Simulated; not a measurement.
Basis-set extrapolation for `[CH3][AlH][S]CF` (PBE0-D4/def2-TZVP geometry, frozen core). Multiplicity 1, RHF reference.

```csv
,def2-TZVPP,def2-QZVPP
HF,-818.244909,-818.271244
MP2 correlation,-0.851241,-0.920140
CCSD(T) correlation,-0.934807,not run
```

Energies in hartree. Use E(X) = E(∞) + A·exp(−7.88·√X) for Hartree–Fock and E(X) = E(∞) + B·X^(−2.97) for correlation, with X = 3 and 4, and add CCSD(T) minus MP2 of the smaller set to the MP2 limit.

**Question.** What is the CCSD(T) energy at the basis-set limit?

**Answer.** HF limit: -818.271244 + (-0.026335) × 0.13774 = -818.27487. MP2 limit: -0.920140 + (-0.068899) × 0.74074 = -0.97118. Higher-order term: -0.934807 − (-0.851241) = -0.08357. Total: -819.32962 hartree, 4.08 eV below CCSD(T)/def2-TZVPP.

Wall times of runs on this molecule (11 atoms): PBE0-D4/def2-TZVPP single point, 3 s; CCSD(T)/def2-TZVPP single point, 2.3 min. They ran on 4 threads of Arm Neoverse V1. The hosts were shared, and the program was a development build.
